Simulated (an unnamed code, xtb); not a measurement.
PBE against PBE0 for [Zn(NH3)4]2+, multiplicity 1. Each level is taken at its own relaxed geometries (xtb for GFN2-xTB; the unnamed code for the rest; where no basis is named, def2-TZVP; DFT functionals carry a dispersion term only where D3 is named).

The structure compared is the lowest at PBE0 among those that both levels reach and that pass the checks made (modes over 15 cm⁻¹, clear bonding, no singlet with degenerate open orbitals and, where defined, T1 under 0.022 for singlets or 0.03 for open shells and <S²> within 0.1 of the pure value). Its geometry at PBE0:

```xyz
17

Zn     0.0000     0.0000    -0.0001
N     -0.0136    -0.0240     2.0740
H      0.4684     0.7720     2.4904
H      0.4349    -0.8488     2.4714
H     -0.9520    -0.0093     2.4720
N      1.9597    -0.0281    -0.6790
H      2.4810    -0.8498    -0.3748
H      2.5083     0.7711    -0.3632
H      2.0353    -0.0222    -1.6956
N     -0.9419     1.7193    -0.6777
H     -0.4963     2.5778    -0.3556
H     -1.9140     1.7918    -0.3793
H     -0.9658     1.7930    -1.6942
N     -1.0043    -1.6671    -0.7173
H     -1.9763    -1.7149    -0.4137
H     -0.5860    -2.5487    -0.4223
H     -1.0374    -1.7118    -1.7353
```
Charge +2, spin multiplicity 1.

```
quantity                               GFN2-xTB    PBE   PBE0  PBE − PBE0
-------------------------------------  --------  -----  -----  ----------
mean N–H bond (Å)                         1.023  1.028  1.019      +0.009
mean N–Zn bond (Å)                        2.056  2.089  2.074      +0.015
highest mode (cm⁻¹)                        3362   3435   3545        -110
harmonic zero-point energy (kcal/mol)     91.28  95.24  98.16       -2.92
```

The ab initio and DFT runs are restricted. Only some starts were tried; other isomers or loose complexes may lie lower. Modes are matched by rank, not by symmetry. 

PBE0 is itself an approximate functional, so these are differences between two approximations. Differences are taken before rounding.
Like structures have the same bonds, angles within 12° and torsions within 30°; open shells and d-metal species must also agree within 0.045 Å and 12 % in the top mode, and such a diatomic may not be both longer by over 0.015 Å and stiffer by over 3 % at one level, to screen out the grossest mismatches of electronic state.
Bonds are judged by distance (1.2 times the sum of covalent radii, 1.32 for bridging hydrogen, 1.5 where pieces are held stiffly; atoms across a flat four-ring of two O, N, S or halogen bridges, and doubly bridged s-block atoms, are not joined).
